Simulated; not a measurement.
A nudged elastic band was laid between two geometries of CH$_{4}$BrClO$_{2}$Si (10 atoms, charge 0, multiplicity 1).

These are results of RKS PBE0-D4/def2-SVP, not measurements.

```json
{
  "movable images": "7",
  "climbing image": "yes",
  "spring": "5.0 eV/Å²",
  "optimiser": "quadratic models (default)",
  "start path": "IDPP",
  "force threshold": "0.03 eV/Å",
  "iteration limit": "60",
  "end points": "relaxed"
}
```

First end point:

```xyz
10
Properties=species:S:1:pos:R:3
O -1.359 -1.198 0.180
Si 0.239 -0.797 0.068
O 0.972 -0.896 1.536
C 0.303 0.993 -0.591
Cl -0.711 1.087 -2.057
Br -0.319 2.215 0.793
H -1.941 -0.763 -0.453
H 1.018 -1.659 -0.850
H 0.576 -0.378 2.245
H 1.305 1.344 -0.867
```

Last end point:

```xyz
10
Properties=species:S:1:pos:R:3
O -1.099 -0.708 1.265
Si 0.086 -0.725 0.109
O 1.510 -1.053 0.868
C 0.112 1.001 -0.698
Cl 1.295 1.055 -2.012
Br -1.708 1.358 -1.334
H -1.941 -0.317 1.006
H -0.094 -1.708 -0.982
H 1.584 -0.777 1.787
H 0.338 1.822 -0.006
```

(1) Which bonds break or form, and what moves?

(2) Give the energies along the band, and the barrier.

(3) What is the geometry of the highest image?

(4) What are the harmonic wavenumbers there?

## Answers

(1) No bond is made or broken. The dihedral O1–Si2–C4–H10 goes from -171 to 61°.

(2) The forces met the threshold. The highest image is number 4 of 0 to 8, 0.121 eV above the first end and 0.077 eV above the last; the last end lies 0.044 eV above the first. A vibrational analysis at the climbing image gives one clearly imaginary mode, 48i cm⁻¹: a first-order saddle point.

```tsv
image	path coordinate (Å)	energy (eV)	dihedral O1–Si2–C4–H10 (°)
0	0.00	0.000	-171
1	0.84	0.008	-179
2	1.69	0.024	160
3	2.53	0.083	137
4	3.37	0.121	113
5	3.82	0.110	99
6	4.27	0.083	87
7	4.72	0.056	74
8	5.17	0.044	61
```

(3) 
```xyz
10
Properties=species:S:1:pos:R:3
O -1.245 -0.991 0.923
Si 0.133 -0.781 0.040
O 1.455 -0.955 1.015
C 0.149 0.997 -0.705
Cl 0.457 0.943 -2.449
Br -1.500 1.968 -0.296
H -1.905 -0.290 0.844
H 0.271 -1.747 -1.070
H 1.323 -0.797 1.955
H 0.946 1.603 -0.255
```

(4) 48i, 139, 155, 176, 194, 239, 277, 325, 370, 558, 698, 763, 777, 799, 861, 878, 908, 969, 1110, 1196, 2316, 3154, 3852, 3931 cm⁻¹.

The run took 6.2 min on 2 threads of Intel(R) Xeon(R) Platinum 8488C (Sapphire Rapids), with other jobs on the host, peak memory 0.41 GiB.
